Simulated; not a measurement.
```yaml
crystal:
  periodic: [false, false, false]
  atoms:
    - {symbol: C, position_ang: [3.917311, 1.964085, 1.746776]}
    - {symbol: C, position_ang: [2.913092, 0.759456, 1.141088]}
    - {symbol: N, position_ang: [1.703102, 0.883831, 1.895759]}
    - {symbol: C, position_ang: [1.492483, 0.678266, 3.289330]}
    - {symbol: C, position_ang: [-0.027991, 1.015802, 2.983910]}
    - {symbol: N, position_ang: [-0.591256, 1.971813, 1.893471]}
    - {symbol: C, position_ang: [-1.672313, 2.361728, 1.393519]}
    - {symbol: C, position_ang: [0.829589, 1.780658, 1.108977]}
    - {symbol: H, position_ang: [4.967070, 1.614214, 1.163712]}
    - {symbol: H, position_ang: [3.912950, 2.126489, 2.953793]}
    - {symbol: H, position_ang: [3.949788, 3.071342, 1.515228]}
    - {symbol: H, position_ang: [3.095748, 0.675235, 0.440987]}
    - {symbol: H, position_ang: [3.203296, -0.311732, 1.550880]}
    - {symbol: H, position_ang: [1.489635, -0.127762, 3.842065]}
    - {symbol: H, position_ang: [-0.837498, 1.200030, 3.810430]}
    - {symbol: H, position_ang: [-2.425007, 1.294173, 1.315233]}
    - {symbol: H, position_ang: [-1.616964, 3.293745, 1.279309]}
    - {symbol: H, position_ang: [-2.284802, 2.616206, 2.553306]}
    - {symbol: H, position_ang: [0.879269, 2.229943, 0.205052]}
    - {symbol: O, position_ang: [-3.618564, -1.107213, -2.285542]}
    - {symbol: S, position_ang: [-2.975756, -0.740862, -1.056135]}
    - {symbol: O, position_ang: [-2.942006, 0.838389, -0.697643]}
    - {symbol: C, position_ang: [-0.828011, -1.165962, -1.667090]}
    - {symbol: S, position_ang: [0.180003, -0.753954, -0.536811]}
    - {symbol: O, position_ang: [-0.556647, -0.330456, 1.089458]}
    - {symbol: O, position_ang: [1.112345, 0.111854, -1.164725]}
    - {symbol: C, position_ang: [1.173777, -2.353380, -0.465492]}
    - {symbol: F, position_ang: [0.708755, -3.151221, -0.796109]}
    - {symbol: F, position_ang: [1.593513, -2.074139, 1.014956]}
    - {symbol: F, position_ang: [2.295685, -2.183272, -0.922299]}
    - {symbol: S, position_ang: [-0.836376, -1.524606, -3.189801]}
    - {symbol: O, position_ang: [-1.701520, -2.775719, -3.883362]}
    - {symbol: O, position_ang: [0.967172, -2.038595, -3.376322]}
    - {symbol: C, position_ang: [-1.206793, -0.309306, -4.582634]}
    - {symbol: F, position_ang: [-1.052670, 0.858312, -3.744599]}
    - {symbol: F, position_ang: [-2.116400, -0.659491, -5.345818]}
    - {symbol: F, position_ang: [-0.281439, -0.596985, -5.146362]}
    - {symbol: C, position_ang: [-3.416474, -1.803024, 0.166823]}
    - {symbol: F, position_ang: [-4.386344, -2.608427, -0.267209]}
    - {symbol: F, position_ang: [-2.505475, -3.104876, 0.247605]}
    - {symbol: F, position_ang: [-3.228359, -1.265275, 1.022487]}
basis:
  gaussian: {orbitals: def2-SVP, fitting: {mean_field: def2-universal-jkfit}}
total_charge: 1
magnetization: {spin_polarized: true, initial_magnetization: 1}
hamiltonian: {xc: {name: BHLYP}}
```

```sh
$ dft run in.yaml --threads 2 --pin off --events-out ev --progress --plain --max-ram 32768MiB --backend cuda --devices 0, --max-vram 18GiB
```

Shortened log:

```
Functional definition: BHLYP
2641 factors; integrals over basis functions are off by at most 3.1e-1 eV
mean field evaluation 1: about -82589.8389 eV, gradient 1.1e2 eV
mean field evaluation 2: about -82181.9942 eV, gradient 2.4e2 eV
mean field evaluation 4: about -82622.0174 eV, gradient 4.8e1 eV
mean field evaluation 8: about -82634.1179 eV, gradient 3.5e0 eV
mean field evaluation 16: about -82634.2532 eV, gradient 1.8e0 eV
mean field evaluation 32: about -82635.5916 eV, gradient 3.1e-1 eV
mean field evaluation 64: about -82635.4334 eV, gradient 9.5e-1 eV
mean field -82635.59494781 eV, -3036.8021019139 hartree, gradient 3.4e-6 eV, S^2 1.030739; 12 other end points of the search recorded, 0 dependent functions left out
reference -82635.59523499 eV, -3036.8021124677 hartree; 131, 130 occupied and 356, 357 virtual orbitals, 2641 factors
Total energy: -82635.59523499 eV, -3036.8021124677 hartree
```

Run time 44 s (2 threads of AMD EPYC 7R13 on a shared host and a share (18 GiB) of an NVIDIA H100 80GB HBM3), peak host memory 1.2 GiB.

The charge 1 doublet is spin-contaminated (final ⟨S²⟩ up to 1.03, 0.75 for a pure state).
